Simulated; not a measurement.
The numbers below are computed, except where a source is named.
Species: No8+. Configuration: [Rn] 5f8.

Code: a radial shooting solver on a logarithmic mesh with Libxc functionals. Model: Dirac Kohn-Sham, BLYP, spin-unpolarised, spherical densities, point nucleus; open shells fill j = l - 1/2 first.

Energy parts (eV):
part                       energy
total                 -1001296.62
kinetic                1320575.10
electron-nucleus      -2660700.55
Hartree                 354613.87
exchange-correlation    -15785.04

Orbitals (lengths in bohr, moments of r in powers of bohr; <r^-3> diverges for s and p1/2):
| orbital | occ. | eigenvalue (eV) | <1/r> | <r^-3> |
|---|---|---|---|---|
| 1s1/2 | 2 | -150147.4 | 151.4 | - |
| 2s1/2 | 2 | -29317.69 | 39.23 | - |
| 2p1/2 | 2 | -28342.17 | 39.00 | - |
| 2p3/2 | 4 | -21841.47 | 25.71 | 51760 |
| 3s1/2 | 2 | -7734.214 | 14.02 | - |
| 3p1/2 | 2 | -7295.488 | 13.87 | - |
| 3p3/2 | 4 | -5757.245 | 10.34 | 13450 |
| 3d3/2 | 4 | -5101.139 | 10.24 | 2418 |
| 3d5/2 | 6 | -4811.200 | 9.621 | 1738 |
| 4s1/2 | 2 | -2182.135 | 6.000 | - |
| 4p1/2 | 2 | -1979.645 | 5.872 | - |
| 4p3/2 | 4 | -1558.002 | 4.663 | 3758 |
| 4d3/2 | 4 | -1248.607 | 4.493 | 648.8 |
| 4d5/2 | 6 | -1174.859 | 4.273 | 451.9 |
| 4f5/2 | 6 | -767.3724 | 4.041 | 118.5 |
| 4f7/2 | 8 | -746.6215 | 3.958 | 109.2 |
| 5s1/2 | 2 | -609.4908 | 2.740 | - |
| 5p1/2 | 2 | -525.0498 | 2.623 | - |
| 5p3/2 | 4 | -412.4814 | 2.163 | 1001 |
| 5d3/2 | 4 | -290.6372 | 1.957 | 151.7 |
| 5d5/2 | 6 | -273.7269 | 1.871 | 104.0 |
| 6s1/2 | 2 | -183.9699 | 1.228 | - |
| 6p1/2 | 2 | -155.2523 | 1.130 | - |
| 5f5/2 | 6 | -134.8360 | 1.479 | 18.31 |
| 5f7/2 | 2 | -131.7386 | 1.448 | 16.65 |
| 6p3/2 | 4 | -131.0198 | 0.9528 | 213.3 |

The highest occupied level is 6p3/2 at -131.02 eV. The density falls to 0.001 e/bohr^3 at r = 2.74 bohr. Summed over all electrons, <r^2> = 33.98 bohr^2, which gives a Langevin (diamagnetic) susceptibility term of -26.9 x 10^-6 cm^3/mol.

The calculation behind this took 0.22 s (wall time) on one thread (processor not recorded).
